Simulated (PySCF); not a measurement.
Family: para-carborane with X on both carbons. All species are isolated molecules in the gas phase. Each species was relaxed from one start; no search for lower structures was made at this level. All members: neutral, multiplicity 1. Level: CAM-B3LYP-D3(BJ)/def2-SVP // PBE0-D3(BJ)/def2-SVP (PySCF). Delta-SCF ions had no search for a lower state.  The removal energy is E(N − 1 electrons) − E(N electrons) at the parent's geometry; ε(HOMO) is measured against the vacuum level.

| species | −ε(HOMO) (eV) | vertical ionisation energy (Delta-SCF) (eV) |
|---|---|---|
| 1,12-(SH)2-para-carborane | 8.70 | 9.48 |
| 1,12-(NH2)2-para-carborane | 8.84 | 9.56 |
| 1,12-(ethynyl)2-para-carborane | 9.41 | withheld |
| 1,12-H2-para-carborane | 10.29 | 10.86 |
| 1,12-(CN)2-para-carborane | 11.19 | 11.91 |

Task: Fit vertical ionisation energy (Delta-SCF) = a + b·x to the 4 complete rows by least squares, with x = −ε(HOMO) in eV. Give a, b and the rms residual, and predict the withheld value.

Result: Means of the 4 rows: x̄ = 9.755, ȳ = 10.453 eV. Σ(x − x̄)² = 4.2957 and Σ(x − x̄)(y − ȳ) = 4.1521, so b = 0.967 and a = ȳ − b·x̄ = 1.020 eV. The rms residual is 0.069 eV. At x = 9.41 the line gives 10.12 eV. The run for 1,12-(ethynyl)2-para-carborane gave 10.09 eV, so the line is off by 0.03 eV, within twice the rms residual.

Codes: PySCF.
